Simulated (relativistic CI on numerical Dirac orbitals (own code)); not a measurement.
**Slater and spin-orbit integrals, Rn XLVIII**

Computed by Dirac-Coulomb-Breit CI, orbitals from a KLI potential per configuration, model QED (radiative potential, 1s self-energy scaled to tabulated hydrogen-like ionisation energies), unscaled Slater integrals (own radial code, finite nucleus).

Slater integrals F^k, G^k are unscaled and averaged over j, outside the closed core [Ar] 3d10; ζ comes from projecting the Hamiltonian with its Breit term on Σ l·s of the shell.

- 4s²4p⁶4d³: F^2(4d,4d) = 295720, F^4(4d,4d) = 201580, ζ(4d) = 133880 cm⁻¹; <r>(4d) = 0.3376, <r^2>(4d) = 0.1304 (bohr units).
- 4s²4p⁶4d²4f: F^2(4d,4d) = 295540, F^4(4d,4d) = 201450, ζ(4d) = 133740, F^2(4d,4f) = 298880, F^4(4d,4f) = 193930, G^1(4d,4f) = 292940, G^3(4d,4f) = 206470, G^5(4d,4f) = 153100, ζ(4f) = 26586 cm⁻¹; <r>(4d) = 0.3379, <r^2>(4d) = 0.1306, <r>(4f) = 0.3112, <r^2>(4f) = 0.1093 (bohr units).
- 4s²4p⁵4d⁴: ζ(4p) = 1.0866e+06, F^2(4d,4d) = 295650, F^4(4d,4d) = 201530, F^2(4p,4d) = 295320, G^1(4p,4d) = 363840, G^3(4p,4d) = 233620, ζ(4d) = 133450 cm⁻¹; <r>(4p) = 0.3383, <r^2>(4p) = 0.1298, <r>(4d) = 0.3377, <r^2>(4d) = 0.1305 (bohr units).

Q: Give the Racah parameters of the d shell in 4s²4p⁶4d³.

A: B = F²/49 − 5F⁴/441 = 3750 cm⁻¹ and C = 35F⁴/441 = 15998 cm⁻¹.

Averages of the first 10 configurations, taken without configuration mixing, which lowers the lowest level and can move excited configurations by several eV; other configurations of the list can lie among them:

| Configuration | Parity | States | Average energy above the lowest level (eV) |
| --- | --- | --- | --- |
| 4s²4p⁶4d³ | even | 120 | 78.0 |
| 4s²4p⁶4d²4f | odd | 630 | 350.6 |
| 4s²4p⁵4d⁴ | odd | 1260 | 384.2 |
| 4s4p⁶4d⁴ | even | 420 | 667.3 |
| 4s4p⁶4d³4f | odd | 3360 | 937.1 |
| 4s²4p⁶4d²5s | even | 90 | 830.3 |
| 4s²4p⁶4d4f5s | odd | 280 | 1102.1 |
| 4s²4p⁶4d²5p | odd | 270 | 953.2 |
| 4s²4p⁶4d²5d | even | 450 | 1094.2 |
| 4s²4p⁵4d³5s | odd | 1440 | 1134.3 |

Timing: the calculation behind this took 1.4 s on one thread of Arm Neoverse V2. The host was shared, so the time is rough.
